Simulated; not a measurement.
Values are calculated unless marked as measured or tabulated.
The mean radii <r> (bohr) of the occupied orbitals of an atom or ion are listed with their occupations. Code: a radial shooting solver on a logarithmic mesh with Libxc functionals. Model: Dirac Kohn-Sham, PBE, spin-unpolarised, spherical densities, point nucleus.

orbital     occ.      <r>
1s1/2          2  0.01455
2s1/2          2  0.06041
2p1/2          2  0.04920
2p3/2          4  0.05890
3s1/2          2   0.1565
3p1/2          2   0.1474
3p3/2          4   0.1645
3d3/2          4   0.1423
3d5/2          6   0.1474
4s1/2          2   0.3284
4p1/2          2   0.3254
4p3/2          4   0.3542
4d3/2          4   0.3453
4d5/2          6   0.3534
4f5/2    1.71429   0.3276
4f7/2    2.28571   0.3311

Name the element and its charge. Open shells, if any, are shared by 2j + 1.

Answer. Z = 88, radium, charge +38: Ra38+ in [Kr] 4d10 4f4. The 1s radius gives Z: for a bare nucleus <r> = (2 gamma + 1)/(2Z) with gamma = sqrt(1 - (Z/c)^2), 0.01439 bohr for Z = 88, and screening makes it slightly larger (0.01455 here). The occupations add up to 50, and the charge is Z minus that.

Run time: the run behind this took 0.14 s (wall time) on one thread (processor not recorded).
